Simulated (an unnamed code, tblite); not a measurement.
Isomers of Ga5As4⁺ (singlet), found by a short tight-binding search and relaxed with PBE-D4/def2-SVP in the unnamed code.

The xTB rows come from tblite.

Other spin states weren't relaxed.

A:

Cartesian coordinates in Å:
```
Ga -1.177 -1.917 -0.170
Ga -1.215 1.092 -3.982
Ga -2.056 1.274 1.110
Ga 1.518 -1.279 3.821
Ga 1.300 1.840 0.103
As 0.931 -0.484 -1.791
As 0.063 -0.177 1.859
As -1.054 0.793 -1.324
As 1.691 -1.143 0.373
```

B:

```xyz
9

Ga   -1.3481   -1.8337   -0.8453
Ga    3.4424   -0.4995    1.4926
Ga    1.5231   -0.5125   -2.1798
Ga   -2.3611    3.0810   -0.6727
Ga   -0.5531   -1.1016    2.4104
As   -1.8349    0.5795    0.6490
As    1.2826   -1.5216    0.3856
As    0.6450    0.9338    0.4112
As   -0.7959    0.8745   -1.6510
```

**Question.** Estimate which lies lowest at each level, and how far above it the others are (eV).

**Answer.** 
```csv
level,A,B
GFN1-xTB,0.60,0.00
GFN2-xTB,0.12,0.00
PBE-D4/def2-TZVP,0.19,0.00
r2SCAN-D4/def2-TZVP,0.16,0.00
PBE0-D4/def2-TZVP,0.20,0.00
```
Point groups (tolerance 0.1 Å): A C2v, B Cs. Lower isomers may exist.

The unnamed code was a development build.
